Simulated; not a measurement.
Reactions of `[SeH]C1CCS1`.

Computed with an electronic-structure code on PBE0-D4/def2-TZVP structures; ΔE is electronic, products minus reactants. CBS: MP2 limit from def2 TZ/QZ plus the TZ coupled-cluster correction, frozen cores. This one scheme is used for every species, atoms too. For atomizations the MP2-based limit and the directly extrapolated one differ by several kJ/mol either way, and by 10 to 25 for some Ge, Se and Sn compounds, so smaller differences from it don't rank the levels. DFT in def2-TZVPP. Open shells (•) are unrestricted, without spin–orbit coupling. Spin–orbit coupling would lower the free atoms: a little for C, S; clearly for Se. For Se outer-core shells are correlated without core-valence functions, so the limit isn't a true one: a few kJ/mol of doubt a bond, and 10 to 20 or more in all where bonds break to atoms. Scalar relativity is left out up to krypton. Each species was taken in one conformer, which may not be the lowest. Close contacts that the SMILES don't draw, and that count in the energies: Se···Al 2.70 Å in `[AlH2][CH2][SiH2][SeH]`.

| reaction | PBE-D4 (kcal/mol) | ωB97M-V (kcal/mol) |
| --- | --- | --- |
| `[SeH]C1CCS1` + PH₃ → `P[SeH]` + `C1CSC1` | -13.1 | -13.0 |
| `[SeH]C1CCS1` + `C=C[SiH2]O` → `O[SiH2]/C=C/[SeH]` + `C1CSC1` | -3.0 | -1.5 |
| `[SeH]C1CCS1` + `C=C(F)[SiH3]` → `C=C(F)[SiH2][SeH]` + `C1CSC1` | -23.8 | -24.4 |
| `[SeH]C1CCS1` → 3 C• + 6 H• + S• + Se• | 988.1 | 963.1 |
| `[SeH]C1CCS1` + `C1CO1` → `[SeH]C1CO1` + `C1CSC1` | 1.2 | 1.2 |
| `[SeH]C1CCS1` + `[AlH2][CH2][SiH3]` → `[AlH2][CH2][SiH2][SeH]` + `C1CSC1` | -34.4 | -33.9 |
| `[SeH]C1CCS1` + H₂ → `C1CSC1` + H₂Se | -12.3 | -14.5 |
| `[SeH]C1CCS1` + H₂O → `OC1CCS1` + H₂Se | 5.0 | 4.6 |
| `[SeH]C1CCS1` + `C=CS` → `C=C(S)[SeH]` + `C1CSC1` | -0.3 | 0.0 |

(1) Give the CCSD(T)/CBS values in the same order. (An estimate is asked.)

Largest T1 diagnostic: 0.013, for PH₃.

Results:

(1) Computed: -12.3, -1.0, -24.0, 961.4, 2.2, -33.4, -13.1, 7.6, 0.2 kcal/mol.

Wall-clock times of runs on species here (2 to 11 atoms): PBE-D4/def2-TZVPP single point (18 runs), 0.1 to 5.5 s each; PBE0-D4/def2-TZVPP single point (18 runs), 0.05 to 7 s each; B97M-V/def2-TZVPP single point (15 runs), 0.15 to 19 s each; PBE0-D4/def2-TZVP relaxation (18 runs), 0.15 to 65 s each; CCSD(T)/def2-TZVPP single point (18 runs), 0.1 s to 8.7 min each; PBE0-D4/def2-TZVP vibrational analysis (15 runs), 0.15 s to 4 min each. They ran on 2 to 4 threads of various AMD EPYC, Arm Neoverse and Intel Xeon processors (where recorded). Some hosts were shared with other jobs. The program was a development build.
